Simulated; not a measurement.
Q: Cm4+, 92 electrons, occupied as [Hg] 5f7 6p5 (not the ground configuration). Method: scalar-relativistic Kohn-Sham, PBEsol, spin-polarised, spherical densities, finite nucleus; open shells are filled with parallel spins first (spin-orbit coupling, left out, can overturn this in heavy ions); Fermi nuclear charge, rms radius 5.8153 fm; computed with a radial shooting solver on a logarithmic mesh with Libxc functionals. Some entries of the table are withheld. Estimate them.

| orbital | occ. | eigenvalue (Ry) | <r> (bohr) |
|---|---|---|---|
| 1s up | 1 | -9459.272 | 0.01281 |
| 1s down | 1 | -9459.268 | 0.01281 |
| 2s up | 1 | -1800.740 | 0.05373 |
| 2s down | 1 | -1800.735 | 0.05373 |
| 2p up | 3 | -1474.459 | 0.05065 |
| 2p down | 3 | -1474.454 | 0.05065 |
| 3s up | 1 | -463.1952 | 0.1387 |
| 3s down | 1 | -463.1302 | 0.1387 |
| 3p up | 3 | -373.5037 | 0.1439 |
| 3p down | 3 | -373.4355 | 0.1439 |
| 3d up | 5 | -300.4620 | 0.1312 |
| 3d down | 5 | -300.4075 | 0.1312 |
| 4s up | 1 | -123.1754 | 0.2990 |
| 4s down | 1 | -123.1296 | 0.2990 |
| 4p up | 3 | -93.90923 | 0.3238 |
| 4p down | 3 | -93.86889 | 0.3238 |
| 4d up | 5 | -66.14406 | 0.3352 |
| 4d down | 5 | -66.09944 | 0.3351 |
| 4f up | 7 | -37.36345 | 0.3276 |
| 4f down | 7 | -37.29736 | 0.3274 |
| 5s up | 1 | -30.29945 | 0.6141 |
| 5s down | 1 | -30.09067 | 0.6124 |
| 5p up | 3 | -21.06645 | 0.6934 |
| 5p down | 3 | -20.80075 | 0.6910 |
| 5d up | 5 | -11.80056 | 0.8058 |
| 5d down | 5 | -11.48052 | 0.8024 |
| 6s up | 1 | (1) | 1.326 |
| 6s down | 1 | (2) | 1.337 |
| 6p up | 3 | -4.69383 | 1.604 |
| 6p down | 2 | -4.40868 | 1.633 |
| 5f up | 7 | (3) | 1.161 |
| 5f down | 0 | (4) | 1.181 |

A: 
(1) 6s up eigenvalue (Ry): -6.99920
(2) 6s down eigenvalue (Ry): -6.65073
(3) 5f up eigenvalue (Ry): -3.38317
(4) 5f down eigenvalue (Ry): -3.03626

Run time: the calculation behind this took 0.35 s of wall time on one thread (processor not recorded).
